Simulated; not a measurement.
Values are calculated unless marked as measured or tabulated.
Ge4+, 28 electrons, occupied as [Ne] 3s1 3p6 3d10 4p1 (not the ground configuration). Code: a radial shooting solver on a logarithmic mesh with Libxc functionals. Model: scalar-relativistic Kohn-Sham, PBE, spin-polarised, spherical densities, point nucleus; open shells are filled with parallel spins first.

Unscreened Slater integrals over Kohn-Sham orbitals (eV). They are taken over the spin-up orbitals. Empty in this configuration: 4s.

| integral | value |
|---|---|
| F0(4p,4p) | 12.758 |
| F2(4p,4p) | 6.8273 |
| F0(4p,3d) | 16.307 |
| F2(4p,3d) | 3.8615 |
| G1(4p,3d) | 1.4210 |
| G3(4p,3d) | 1.3004 |
| F0(4p,3p) | 16.433 |
| F2(4p,3p) | 3.5896 |
| G0(4p,3p) | 0.94142 |
| G2(4p,3p) | 1.1000 |
| F0(4p,3s) | 16.473 |
| G1(4p,3s) | 1.0572 |
| F0(4p,4s) | 13.473 |
| G1(4p,4s) | 9.1300 |
| F0(3d,3d) | 36.417 |
| F2(3d,3d) | 17.277 |
| F4(3d,3d) | 10.836 |
| F0(3d,3p) | 37.317 |
| F2(3d,3p) | 17.881 |
| G1(3d,3p) | 21.815 |
| G3(3d,3p) | 13.436 |
| F0(3d,3s) | 37.813 |
| G2(3d,3s) | 16.644 |
| F0(3d,4s) | 18.055 |
| G2(3d,4s) | 1.8388 |
| F0(3p,3p) | 38.585 |
| F2(3p,3p) | 19.347 |
| F0(3p,3s) | 39.084 |
| G1(3p,3s) | 25.876 |
| F0(3p,4s) | 18.216 |
| G1(3p,4s) | 1.3599 |
| F0(3s,3s) | 39.637 |
| F0(3s,4s) | 18.271 |
| G0(3s,4s) | 0.99847 |
| F0(4s,4s) | 14.361 |

Derived for the open shells (J is the average intra-shell exchange parameter used in DFT+U). 4p: J = F2/5 = 1.365 eV.

The run behind this took 0.14 s of wall time on one thread (processor not recorded).
